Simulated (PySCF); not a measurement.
# Tm(CO3) at several levels of theory

Computed with PySCF 2.14.0 (density fitting, no spin-orbit coupling) at the geometry relaxed with PBE0:

```xyz
5
Tm(CO3) (singlet in the valence; each metal's 4f electrons, 13 of them, lie in its core potential, out of spins and levels)
Tm    0.0000    0.0000   -0.4136
O     1.1146    0.0000    1.4234
O    -1.1146    0.0000    1.4234
C     0.0000    0.0000    2.1835
O     0.0000    0.0000    3.3885
```

```json
{"level": "PBE0", "basis": "Tm lcecp-0-SVP with ECP59, O def2-SVP, C def2-SVP", "state": "singlet", "HOMO (eV)": "–", "gap (eV)": "–", "charge on Tm1 (e)": "0.95", "population of f-type functions on Tm1 (polarisation alone where 4f lies in the core)": "0.03", "dipole about the centre of mass (D)": "13.49", "largest force component (eV/Å)": "0.00"}
{"level": "TPSS", "basis": "the same", "state": "singlet", "HOMO (eV)": "–", "gap (eV)": "–", "charge on Tm1 (e)": "0.87", "population of f-type functions on Tm1 (polarisation alone where 4f lies in the core)": "0.02", "dipole about the centre of mass (D)": "12.65", "largest force component (eV/Å)": "1.15"}
{"level": "PBE0", "basis": "Tm lcecp-0-TZVP with ECP59, O def2-TZVP, C def2-TZVP", "state": "singlet", "HOMO (eV)": "–", "gap (eV)": "–", "charge on Tm1 (e)": "1.19", "population of f-type functions on Tm1 (polarisation alone where 4f lies in the core)": "0.03", "dipole about the centre of mass (D)": "14.03", "largest force component (eV/Å)": "0.66"}
```

In the lcecp rows the 4f levels are missing from HOMO and gap, and the state counts the valence alone.

Charges are Mulliken's, which hang on the basis. The relaxation used the grid (50, 194), these runs (75, 302) or, all-electron (x2c bases, spin-free X2C Hamiltonian), (99, 590).

Task: What does B3LYP with Tm lcecp-0-SVP with ECP59, O def2-SVP, C def2-SVP give here?

Result: state singlet, charge on Tm1 (e) 0.90, population of f-type functions on Tm1 (polarisation alone where 4f lies in the core) 0.03, dipole about the centre of mass (D) 13.13, largest force component (eV/Å) 0.41. Time: 2.5 s on 2 threads of Intel(R) Xeon(R) 6975P-C (Granite Rapids), on a shared host, from an already converged density.

An lcecp potential fixes the number of 4f electrons, so in runs with it no electron can move into or out of that shell.
